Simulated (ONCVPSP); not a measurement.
# Building the ONCV potential for Ac (BLYP, fully relativistic).

ONCVPSP 4.0.1 input, shortened (lines: element, Z, core and valence counts, functional; n l f; lmax; l rc ep ncon nbas qcut; lloc lpopt rc5 dvloc0; l nproj debl; icmod fcfact rcfact), BLYP, fully relativistic:

```
  Ac 89.00   13    4  -106131      upf
    1    0    2.00
    2    0    2.00
    2    1    6.00
    3    0    2.00
    3    1    6.00
    3    2   10.00
    4    0    2.00
    4    1    6.00
    4    2   10.00
    4    3   14.00
    5    0    2.00
    5    1    6.00
    5    2   10.00
    6    0    2.00
    6    1    6.00
    6    2    1.50
    7    0    1.50
    3
    0    2.90    0.00    3    7    5.30
    1    2.85    0.00    3    7    6.00
    2    4.00    0.00    3    8    3.70
    3    3.30    0.02    4    9    3.70
    4    5    2.15    4.00
    0    2    1.80
    1    3    2.90
    2    2    1.50
    3    2    1.10
    3    1.75    1.35
```

Open shells are filled in proportion to 2j + 1.

Q: Does the generator finish with these settings?

A: Yes, a potential is produced and its reference levels are reproduced.

Q: Estimate the cutoffs (Ha) at which the residual kinetic energy of the hardest occupied pseudo-wave falls to 1 and 0.1 mHa per electron.

A: 9.8 Ha and 12 Ha. The cutoffs count occupied waves only; projector 2 of the f channel, the hardest unoccupied one, needs 38 Ha at the loose tolerance.

Q: Does the potential have ghost states?

A: No bound ghost flagged; no localised positive-energy state flagged.

Q: Which valence shell sets the plane-wave cutoff?

A: 6p: 10 Ha for 1 mHa per electron, against 8 Ha for 6s.

Q: Tests: 6s2 6p6 6d1 7s2; 6s2 6p6 6d1 7s1; 6s2 6p6 6d1 7s0; 6s2 6p6 6d2 7s0. Which has the largest error in its energy relative to the reference configuration, and how large is it?

A: 6s2 6p6 6d2 7s0, with -4.4 meV (all-electron minus pseudo) on +6.68 eV.

Time and hardware: the ONCVPSP run behind this took 11 s of wall time on one thread (processor not recorded). Launch command: `oncvpspr.x < Ac.dat > Ac.out`.
